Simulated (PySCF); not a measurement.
Someone meant to run PBE0/cc-pVDZ run with PySCF on CH2NS (SMILES N[C]=S), doublet, geometry from GFN2-xTB.

The PySCF input:
```python
from pyscf import gto, scf, dft

mol = gto.Mole()
mol.atom = '''
    N    -1.58262738   -0.00910801    0.04867248
    C    -0.36714835   -0.48697683    0.00219102
    S     1.09048534    0.16497298   -0.03055847
    H    -1.79655862    0.98574209    0.07394709
    H    -2.36992506   -0.63969274    0.06113490
'''
mol.basis = 'cc-pvdz'
mol.spin = 1
mol.verbose = 3
mol.build()

mf = dft.UKS(mol)
mf.xc = '0.25*HF + PBE, PBE'
mf.kernel()
```

Output, abridged:

```
converged SCF energy = -501.332206902028  <S^2> = 0.75929986  2S+1 = 2.0092783
```

Task: Diagnose this run.

Result: The exchange weights add up to more than one. The run ends without an error, but with the wrong result: -501.33221 Eh against -491.95689 Eh for the correct input (-9.38 Eh). Signs: functional in use 0.25*HF + PBE, PBE in place of pbe0. Mend: '0.25*HF + 0.75*PBE, PBE'.
```diff
 mf = dft.UKS(mol)
-mf.xc = '0.25*HF + PBE, PBE'
+mf.xc = 'pbe0'
 mf.kernel()
```
